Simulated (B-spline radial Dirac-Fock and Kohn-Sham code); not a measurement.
Magnetic form factor of the 5f shell of Am²⁺

System: americium as Am²⁺, configuration 1s2 2s2 2p6 3s2 3p6 3d10 4s2 4p6 4d10 4f14 5s2 5p6 5d10 5f7 6s2 6p6.

These are calculated numbers from an atomic code on a B-spline grid; the model is Dirac-Fock orbitals of the configuration average with a finite nucleus. ⟨j_K⟩ is the integral of the 5f radial density with the spherical Bessel function j_K(4πsr), s = sin θ/λ.

Hund's rules give S = 7/2, L = 0, J = 7/2 for 5f7, so g = 2.000, and the dipole approximation is F = ⟨j0⟩ + C₂⟨j2⟩ with C₂ = (2 − g)/g = 0.000.

| s (Å⁻¹) | ⟨j0⟩ | ⟨j2⟩ | ⟨j4⟩ | ⟨j6⟩ | F (dipole) | tabulated ⟨j0⟩ |
| --- | --- | --- | --- | --- | --- | --- |
| 0 | 1.0000 | 0.0000 | 0.0000 | 0.0000 | 1.0000 | 0.9982 |
| 0.06 | 0.9464 | 0.0211 | 0.0002 | 0.0000 | 0.9464 | 0.9464 |
| 0.07 | 0.9280 | 0.0282 | 0.0004 | 0.0000 | 0.9280 | 0.9284 |
| 0.09 | 0.8846 | 0.0446 | 0.0011 | 0.0000 | 0.8846 | 0.8859 |
| 0.11 | 0.8339 | 0.0631 | 0.0024 | 0.0001 | 0.8339 | 0.8359 |
| 0.14 | 0.7485 | 0.0927 | 0.0055 | 0.0003 | 0.7485 | 0.7508 |
| 0.17 | 0.6570 | 0.1218 | 0.0104 | 0.0008 | 0.6570 | 0.6588 |
| 0.21 | 0.5346 | 0.1562 | 0.0194 | 0.0020 | 0.5346 | 0.5349 |
| 0.26 | 0.3928 | 0.1875 | 0.0339 | 0.0050 | 0.3928 | 0.3916 |
| 0.32 | 0.2510 | 0.2059 | 0.0530 | 0.0107 | 0.2510 | 0.2500 |
| 0.4 | 0.1159 | 0.2027 | 0.0763 | 0.0209 | 0.1159 | 0.1167 |
| 0.49 | 0.0281 | 0.1745 | 0.0946 | 0.0339 | 0.0281 | 0.0289 |
| 0.61 | -0.0173 | 0.1217 | 0.1032 | 0.0493 | -0.0173 | -0.0184 |
| 0.75 | -0.0183 | 0.0649 | 0.0947 | 0.0606 | -0.0183 | -0.0185 |
| 0.92 | 0.0013 | 0.0202 | 0.0706 | 0.0632 | 0.0013 | 0.0023 |
| 1.13 | 0.0188 | -0.0017 | 0.0391 | 0.0541 | 0.0188 | 0.0175 |
| 1.4 | 0.0214 | -0.0021 | 0.0118 | 0.0348 | 0.0214 | 0.0215 |

Radial moments of the shell: ⟨r²⟩ = 2.096, ⟨r⁴⟩ = 9.755, ⟨r⁶⟩ = 91.36 in powers of bohr. Tabulated ⟨j0⟩: the fit in Brown, International Tables for Crystallography C, 4.4.5, itself from free-ion calculations whose configuration may differ.
